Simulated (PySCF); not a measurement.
# $^{29}$Si chemical shifts

Computational details: σ from GIAO-PBE0/pcSseg-1, GFN2-xTB structure, in PySCF 2.14 (non-relativistic Hamiltonian, a single conformation, no solvent model, averaged over atoms made equivalent by symmetry, fast rotation or ring inversion).

Shieldings were converted by a linear fit to measured shifts: $^{29}$Si (scatter 8.9 ppm rms, 25.8 ppm with the 6 outliers that the fit left out vs TMS, solution or neat liquid). Occasional misses reach two or three times the rms, and more in compound classes unlike the fitted ones.

(1) Give the $^{29}$Si shifts of `C[Si@H]([SiH3])COCC(F)(F)F`, `C=CO[Si@@H](P)C#CC`, `C[SiH2]C[C@@H]1[SiH2]C[SiH2][C@H]1F`, `C[C@H]1[SiH2][Si@H](C(F)=C(F)F)[SiH2]1`, `CC[C@@H]1[SiH2][Si@H](C[SiH3])[C@H]1F`, `CS[SiH](Cl)SC`, `CC(C)(C)/C=N\[SiH2]P`.

(2) Match the shifts 18.0, -31.9, -60.0 ppm to `C#C[Si@@H](P)O/C=C\C`, `C#CC1=CS[C@H](F)C[SiH2]1`, `C#C[C@@H]1C[Si@@H](F)CC1=S`.

Results:

(1) 
| compound | environment | δ (ppm) |
| --- | --- | --- |
| [CH3:1][Si@H:2]([SiH3:3])[CH2:4][O:5][CH2:6][C:7]([F:8])([F:9])[F:10] | Si2: silicon bonded to 2 C, Si, H | -40.8 |
| [CH3:1][Si@H:2]([SiH3:3])[CH2:4][O:5][CH2:6][C:7]([F:8])([F:9])[F:10] | Si3: silicon bonded to Si, 3 H | -104.4 |
| C=CO[Si@@H](P)C#CC | silicon bonded to C, O, P, H | -30.2 |
| [CH3:1][SiH2:2][CH2:3][C@@H:4]1[SiH2:5][CH2:6][SiH2:7][C@H:8]1[F:9] | Si5: silicon bonded to 2 C, 2 H, in a 5-membered ring | -19.7 |
| [CH3:1][SiH2:2][CH2:3][C@@H:4]1[SiH2:5][CH2:6][SiH2:7][C@H:8]1[F:9] | Si7: silicon bonded to 2 C, 2 H, in a 5-membered ring | -31.4 |
| [CH3:1][SiH2:2][CH2:3][C@@H:4]1[SiH2:5][CH2:6][SiH2:7][C@H:8]1[F:9] | Si2: silicon bonded to 2 C, 2 H | -39.5 |
| [CH3:1][C@H:2]1[SiH2:3][Si@H:4]([C:5]([F:6])=[C:7]([F:8])[F:9])[SiH2:10]1 | Si3/10: silicon bonded to C, Si, 2 H, in a 4-membered ring (×2) | -40.2 |
| [CH3:1][C@H:2]1[SiH2:3][Si@H:4]([C:5]([F:6])=[C:7]([F:8])[F:9])[SiH2:10]1 | Si4: silicon bonded to C, 2 Si, H, in a 4-membered ring | -51.8 |
| [CH3:1][CH2:2][C@@H:3]1[SiH2:4][Si@H:5]([CH2:6][SiH3:7])[C@H:8]1[F:9] | Si5: silicon bonded to 2 C, Si, H, in a 4-membered ring | -24.3 |
| [CH3:1][CH2:2][C@@H:3]1[SiH2:4][Si@H:5]([CH2:6][SiH3:7])[C@H:8]1[F:9] | Si7: silicon bonded to C, 3 H | -68.9 |
| [CH3:1][CH2:2][C@@H:3]1[SiH2:4][Si@H:5]([CH2:6][SiH3:7])[C@H:8]1[F:9] | Si4: silicon bonded to C, Si, 2 H, in a 4-membered ring | -69.3 |
| CS[SiH](Cl)SC | silicon bonded to Cl, 2 S, H | 15.8 |
| CC(C)(C)/C=N\[SiH2]P | silicon bonded to N, P, 2 H | -52.4 |

(2) 18.0: C#C[C@@H]1C[Si@@H](F)CC1=S (silicon bonded to 2 C, F, H, in a 5-membered ring); -31.9: C#C[Si@@H](P)O/C=C\C (silicon bonded to C, O, P, H); -60.0: C#CC1=CS[C@H](F)C[SiH2]1 (silicon bonded to 2 C, 2 H, in a 6-membered ring).

Run times: 10 timed runs behind this (PBE0/pcSseg-1 NMR shielding; inputs of 13 to 24 atoms) needed 48 s to 2.4 min of wall time each (median 76 s), on one thread of Arm Neoverse N1 or Arm Neoverse V1. The hosts were shared with other jobs, which can slow a run.
